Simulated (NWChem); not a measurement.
|  | SMILES | formula | geometry optimised at |
|---|---|---|---|
| A | [AlH]([F])[GeH3] | AlGeH4F | B3LYP/6-31G* (spherical d) |
| B | [F][GaH][Br] | GaHBrF | PBE0/def2-SVP |
| C | [Se](O[SiH3])Cl | SiH3SeOCl | PBE0/def2-SVP |
| D | [SH][Cd][Br] | CdHSBr | PBE0/def2-SVP |

Problem. Rank by static isotropic polarisability, lowest first, as NWChem gives it at PBE0/def2-SVPD; def2 core potentials past Kr. Flexible species stand in one conformer each, which need not be the lowest.

Solution. B (48.6 bohr³), A (63.5 bohr³), C (73.3 bohr³), D (77.0 bohr³)
